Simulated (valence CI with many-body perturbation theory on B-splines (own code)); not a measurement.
The numbers below are computed, except where a source is named.
Run record, Cm56+

Method: relativistic CI+MBPT: four valence electrons over a frozen Dirac-Fock core [Kr], a basis of 9 s, 9 p, 10 d, 8 f, 5 g, 3 h, 1 i functions for each j, with the one-electron correlation potential Σ1 (screened to all orders), the two-electron term Σ2, the three-electron term Σ3, Breit, model QED; selected single and double excitations, second order for the rest (own B-spline code, finite nucleus).

Command, and the settings that its task file holds:

```sh
python run_cv.py task.json out
```

```
atom Cm  Z=96  mass_number=247  rms_radius_fm=5.8153
core [Kr]
valence 4d4
avg = 1
basis = L
breit = 1
cap = 40000
capref = 1200
cscale = 1
de = 0.0
dress = 0
eps = 2e-08
h = 0.27
hh = 1
l2 = 3
lcore = 6
maxit = 60
n2 = 5
natural = 1
nlev = 60
nno = [6, 6, 7, 6, 4, 3, 1]
nroot = 26
nsp = [3, 3, 3, 2, 1, 0, 0]
pt2 = 1
qed = 1
rpa = 1
s1 = 1
s2 = 1
s3 = 1
screen = 1
tol = 2e-05
```

**Question.** Roughly how long does this run take on one core of Arm Neoverse V1, and how much memory?

**Answer.** 110 s on 1 thread of Arm Neoverse V1, with other jobs on the host, peak memory 1.1 GiB.

Log. The first blocks belong to the next ion, which gives the ionisation energy. Fields: 2J, parity (1 odd), roots, reference size, generating configurations, candidates as configurations/state functions, variational space P, stored matrix elements, Davidson steps; e2 is the range of second-order energies in hartree. The first line gives the box (bohr), its intervals, the orbitals and the steps of their self-consistent field. Window is the range of levels sought, series limit the energy at which the first omitted orbital would enter, core excitation an estimate of the first excitation out of the core, left out the lowest levels not solved, and shifts from estimates the range by which levels moved from their first estimate, all in cm⁻¹.

```
rmax 2.6 intervals 56 orbitals 81 references ['4d4', '4d3 4f', '4d2 4f2', '4d3 5s', '4d 4f3'] scf 3 t 1.2
2J=3 par=0 roots 2 ref 38 generators 3 cand 3050/7524 P 1223/3075 nnz 2.8e+06 it 4
2J=3 par=0 roots 2 ref 38 generators 7 cand 4782/12330 P 1758/4542 nnz 5.4e+06 it 4
   second order: generators 10 cand 7002/17532 e2 -0.00002 -0.00001
reference levels 697, estimated 31, window 1586564 1/cm; series limit 17696021, core excitation 1983205
2J=0 par=0 roots 4 ref 26 generators 8 cand 13786/34144 P 3013/5933 nnz 6.4e+06 it 5
2J=0 par=0 roots 4 ref 26 generators 10 cand 12001/30737 P 4014/8399 nnz 1e+07 it 5
   second order: generators 11 cand 11000/28271 e2 -0.00004 -0.00001
2J=2 par=0 roots 3 ref 44 generators 5 cand 13559/93970 P 1478/7997 nnz 1.5e+07 it 4
2J=2 par=0 roots 3 ref 44 generators 10 cand 14068/94825 P 3142/16386 nnz 5.5e+07 it 5
   second order: generators 10 cand 12404/86436 e2 -0.00006 -0.00004
2J=8 par=0 roots 5 ref 85 generators 6 cand 13867/172113 P 964/7994 nnz 1.5e+07 it 5
2J=8 par=0 roots 5 ref 85 generators 11 cand 14769/182932 P 2952/24468 nnz 1.3e+08 it 5
   second order: generators 13 cand 12781/166458 e2 -0.00015 -0.00007
2J=4 par=0 roots 6 ref 78 generators 8 cand 15456/152244 P 1069/7990 nnz 1.5e+07 it 5
2J=4 par=0 roots 6 ref 78 generators 11 cand 14712/146827 P 3441/24804 nnz 1.2e+08 it 7
   second order: generators 12 cand 12340/130013 e2 -0.00010 -0.00004
2J=6 par=0 roots 4 ref 77 generators 5 cand 13908/166268 P 951/7995 nnz 1.6e+07 it 4
2J=6 par=0 roots 4 ref 77 generators 10 cand 14796/175728 P 2858/24216 nnz 1.3e+08 it 5
   second order: generators 11 cand 12889/159507 e2 -0.00012 -0.00007
2J=10 par=0 roots 2 ref 63 generators 2 cand 4315/30399 P 939/8000 nnz 1.7e+07 it 4
2J=10 par=0 roots 2 ref 63 generators 6 cand 14531/169139 P 2676/22091 nnz 1.1e+08 it 5
   second order: generators 8 cand 12794/155048 e2 -0.00007 -0.00007
2J=12 par=0 roots 2 ref 54 generators 2 cand 3841/23849 P 1213/7995 nnz 1.6e+07 it 4
2J=12 par=0 roots 2 ref 54 generators 6 cand 13721/142717 P 2808/18599 nnz 7.8e+07 it 5
   second order: generators 8 cand 12126/132113 e2 -0.00006 -0.00005
left out: unestimated 2349709, estimated 1804501, shifts from estimates -94 to 56
operators 3.5
```

The Davidson iterations converged.

No measured spectrum was set against this ion. As an estimate, large intervals hold to a few tenths of a per cent, small ones and those within an open d or f shell to about a per cent. The list stops below the first excitations out of the core. Only levels of the ground parity were solved; by the run's estimate the other parity begins above the list, which can be wrong where configurations are misplaced.

```
Valence energy                            : -534.8136 hartree
Ionisation energy                         : 3516.5 eV (NIST: 3515 ± 5 eV (theoretical))
Reference configurations for the orbitals : 4d4, 4d3 4f, 4d2 4f2, 4d3 5s, 4d 4f3
Radial orbitals                           : 81
Box radius                                : 2.62 bohr
Largest variational space                 : 24804
Lowest levels                             : (4d3/2^4) J=0 0, (4d3/2^3 4d5/2) J=1 542350, (4d3/2^3 4d5/2) J=4 600100, (4d3/2^3 4d5/2) J=2 615850, (4d3/2^3 4d5/2) J=3 628990, (4d3/2^2 4d5/2^2) J=2 [a] 1122600, (4d3/2^2 4d5/2^2) J=0 [a] 1125100, (4d3/2^2 4d5/2^2) J=4 [a] 1141500, (4d3/2^2 4d5/2^2) J=3 [a] 1147900, (4d3/2^2 4d5/2^2) J=5 1166700, (4d3/2^2 4d5/2^2) J=6 1183100, (4d3/2^2 4d5/2^2) J=1 1189500, (4d3/2^2 4d5/2^2) J=3 [b] 1200300, (4d3/2^2 4d5/2^2) J=4 [b] 1207900 cm⁻¹
```

Levels are named by their leading jj configuration (3d3/2^4 stands for four electrons in 3d with j = 3/2), which in mixed levels can hold well under half, so a name can repeat and another be missing. Letters in brackets count levels of one name in rising energy.
